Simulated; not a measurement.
Cd II, 47 electrons, occupied as [Kr] 4d10 5s1. Calculated with a radial shooting solver on a logarithmic mesh with Libxc functionals: scalar-relativistic Kohn-Sham, PBE, spin-polarised, spherical densities, finite nucleus; open shells are filled with parallel spins first (spin-orbit coupling, left out, can overturn this in heavy ions); Fermi nuclear charge, rms radius 4.6087 fm.

Local quantities along the radius. ELF = 1/(1 + alpha^2) is the electron localisation function; alpha = (tau - tau_W)/tau_unif compares the Pauli kinetic energy density with that of the uniform gas (summed over spins). tau is taken from the large components.

```
   r/bohr * ELF (the largest magnitude, 0.999, reaches the edge; | marks zero)
 0.002456 |                                                      *
 0.003276 |                                                      *
 0.004369 |                                                      *
 0.005827 |                                                      *
 0.007772 |                                                      *
  0.01028 |                                                      *
  0.01372 |                                                     *
  0.01829 |                                                    *
   0.0244 |                                              *
  0.03254 |                             *
   0.0434 |                 *
  0.05743 |                      *
   0.0766 |                                    *
   0.1022 |                                        *
   0.1363 |                            *
   0.1817 |                *
   0.2405 |                              *
   0.3207 |                                         *
   0.4277 |                              *
   0.5705 |         *
   0.7609 |                                *
    1.007 |                                         *
    1.343 |                               *
    1.791 |                *
    2.389 |           *
    3.186 |             *
    4.216 |               *
    5.623 |            *
    7.499 |   *
```

On this mesh the ELF has minima near r = 0.043, 0.18, 0.57, 2.4 bohr, which separate the shells, and maxima near 0.10 (0.75), 0.32 (0.77), 1.0 (0.76), 4.2 (0.29).

Run time: the calculation behind this took 0.19 s of wall time on one thread (processor not recorded).
